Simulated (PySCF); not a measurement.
Molecular orbitals of MgAt⁺

PBE at R = 2.561 Å; PySCF, scalar-relativistic core potentials, basis sets Mg aug-cc-pVDZ, At aug-cc-pVDZ-PP with ECP60. State: ¹Σ⁺ (singlet), closed shell. Only the outer orbitals are listed, counted within each symmetry, core potentials removing the inner ones.

```
orbital  occ.  ε (eV)  on Mg (%)            main shells (%)
     7σ     2  -23.74          4                    96 At s
     8σ     2  -12.99         42           57 At p, 36 Mg s
     4π     2  -10.99          7                    93 At p
     4π     2  -10.99          7                    93 At p
     9σ     0   -9.72         83  60 Mg s, 22 Mg p, 18 At p
     5π     0   -6.49         93                    92 Mg p
     5π     0   -6.49         93                    92 Mg p
```

Problem. Which are the highest filled and the lowest empty level, where do they sit, and how wide is the gap?

Solution. Highest filled 4π at -10.99 eV (in %: 93 At p); lowest empty 9σ at -9.72 eV (in %: 60 Mg s, 22 Mg p, 18 At p); the gap at PBE is 1.27 eV.

```json
{
  "bond order (Mayer)": "1.52",
  "⟨S²⟩": "0.000",
  "charge on Mg (Mulliken, basis-dependent)": "0.81",
  "charge on Mg (Löwdin, basis-dependent)": "0.85",
  "dipole moment (positive dipole points towards At; it is taken about the centre of mass and depends on that origin)": "-11.45 D",
  "polarisability along the bond": "92.4 bohr³",
  "polarisability across the bond": "52.5 bohr³"
}
```

Spin–orbit coupling is left out, which matters for elements this heavy, above all for dissociation energies.
